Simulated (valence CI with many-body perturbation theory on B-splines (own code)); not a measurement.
# Ts⁸⁵⁺: calculated level list

Method: relativistic CI+MBPT: four valence electrons over a frozen Dirac-Fock core [Ar] 3d10, a basis of 9 s, 9 p, 8 d, 6 f, 3 g, 1 h functions for each j, with the one-electron correlation potential Σ1, the two-electron term Σ2, the three-electron term Σ3, Breit, model QED; selected CI, second order for the rest, scaled by the run's own slope (own B-spline code, finite nucleus).

The last digits are not significant, and no measured levels were compared; by estimate large intervals hold to a few tenths of a per cent, small ones and those within an open d or f shell to about a per cent. The start configuration was taken from a lighter ion of the sequence.

Levels 1 to 33 of 33, with energies above the lowest level, (4s^2 4p1/2^2) J=0. "Leading %" is the weight of the configuration and term that name the level; weights of strongly mixed levels are sums over their largest components and can fall short, so below about 35 % the name and the second component can differ from the true leading terms, or belong to a minority configuration. In the jj column 3d3/2^4 stands for four electrons in 3d with j = 3/2.

```tsv
No.	Configuration	Term	J	E (eV)	Leading %	Second component	g	Leading jj
1	4s2.4p2	3P	0	0.0	67	33 % 4s2.4p2 1S		4s^2 4p1/2^2 (100 %)
2	4s2.4p2	3P	1	1241.6	100		1.487	4s^2 4p1/2 4p3/2 (100 %)
3	4s2.4p2	1D	2	1248.5	66	34 % 4s2.4p2 3P	1.150	4s^2 4p1/2 4p3/2 (100 %)
4	4s.4p3	3P°	2	1462.6	49	23 % 4s.4p3 5S°	1.490	4s 4p1/2^2 4p3/2 (99 %)
5	4s.4p3	1P°	1	1488.0	31	28 % 4s.4p3 3D°	1.125	4s 4p1/2^2 4p3/2 (95 %)
6	4s2.4p.4d	3F°	2	1556.3	75	20 % 4s2.4p.4d 1D°	0.747	4s^2 4p1/2 4d3/2 (100 %)
7	4s2.4p.4d	3D°	1	1593.3	48	31 % 4s2.4p.4d 1P°	0.835	4s^2 4p1/2 4d3/2 (95 %)
8	4s.4p2.4d	3D	1	1779.9	49	33 % 4s.4p2.4d 5F	0.473	4s 4p1/2^2 4d3/2 (100 %)
9	4s2.4p.4d	3P°	2	1787.1	48	35 % 4s2.4p.4d 3D°	1.277	4s^2 4p1/2 4d5/2 (99 %)
10	4s.4p2.4d	3D	2	1788.1	30	15 % 4s.4p2.4d 3F	1.094	4s 4p1/2^2 4d3/2 (100 %)
11	4s2.4p.4d	3F°	3	1790.0	46	31 % 4s2.4p.4d 1F°	1.096	4s^2 4p1/2 4d5/2 (100 %)
12	4s.4p2.4d	3D	3	2006.0	39	16 % 4s.4p2.4d 5D	1.321	4s 4p1/2^2 4d5/2 (99 %)
13	4s.4p2.4d	3D	2	2021.1	26	23 % 4s.4p2.4d 3F	1.041	4s 4p1/2^2 4d5/2 (99 %)
14	4s2.4p.4f	3G	3	2113.8	73	19 % 4s2.4p.4f 1F	0.809	4s^2 4p1/2 4f5/2 (100 %)
15	4s2.4p.4f	3F	2	2127.6	45	32 % 4s2.4p.4f 1D	0.875	4s^2 4p1/2 4f5/2 (99 %)
16	4s2.4p.4f	3D	3	2190.8	53	30 % 4s2.4p.4f 3F	1.191	4s^2 4p1/2 4f7/2 (99 %)
17	4s2.4p.4f	3G	4	2192.0	42	32 % 4s2.4p.4f 1G	1.069	4s^2 4p1/2 4f7/2 (100 %)
18	4s.4p2.4f	3F°	2	2338.1	47	30 % 4s.4p2.4f 5G°	0.647	4s 4p1/2^2 4f5/2 (100 %)
19	4s.4p2.4f	3F°	3	2341.8	30	15 % 4s.4p2.4f 3G°	1.042	4s 4p1/2^2 4f5/2 (99 %)
20	4s.4p2.4f	3F°	4	2411.4	41	17 % 4s.4p2.4f 5D°	1.239	4s 4p1/2^2 4f7/2 (100 %)
21	4s.4p2.4f	3F°	3	2419.4	26	22 % 4s.4p2.4f 3G°	1.013	4s 4p1/2^2 4f7/2 (99 %)
22	4s2.4p2	3P	2	2497.3	66	34 % 4s2.4p2 1D	1.315	4s^2 4p3/2^2 (99 %)
23	4s2.4p2	1S	0	2514.3	67	33 % 4s2.4p2 3P		4s^2 4p3/2^2 (99 %)
24	4s.4p3	3D°	2	2692.9	50	47 % 4s.4p3 5S°	1.545	4s 4p1/2 4p3/2^2 (99 %)
25	4s.4p3	3D°	3	2711.2	99		1.313	4s 4p1/2 4p3/2^2 (99 %)
26	4s.4p3	3P°	0	2720.1	96	4 % 4s2.4p.4d 3P°		4s 4p1/2 4p3/2^2 (96 %)
27	4s.4p3	3P°	1	2736.8	32	28 % 4s.4p3 3S°	1.303	4s 4p1/2 4p3/2^2 (96 %)
28	4s.4p3	1D°	2	2737.2	72	14 % 4s.4p3 3D°	1.084	4s 4p1/2 4p3/2^2 (94 %)
29	4s.4p3	3P°	1	2740.4	34	27 % 4s.4p3 3S°	1.321	4s 4p1/2 4p3/2^2 (99 %)
30	4s2.4p.4d	3D°	2	2828.9	49	20 % 4s2.4p.4d 1D°	1.047	4s^2 4p3/2 4d3/2 (92 %)
31	4s2.4p.4d	3F°	3	2831.7	51	38 % 4s2.4p.4d 1F°	1.060	4s^2 4p3/2 4d3/2 (98 %)
32	4s2.4p.4d	3P°	0	2833.1	95	4 % 4s.4p3 3P°		4s^2 4p3/2 4d3/2 (95 %)
33	4s2.4p.4d	3P°	1	2833.3	53	38 % 4s2.4p.4d 3D°	1.072	4s^2 4p3/2 4d3/2 (96 %)
```

The ionisation energy to 4s2.4p 2P°_1/2 of the next ion comes out as 8768.1 eV. All 33 levels together are meant to be complete up to 2945.0 eV.

Time and hardware: the calculation behind this needed 38 s on one thread of Arm Neoverse V2. The host was shared, so the time is rough.
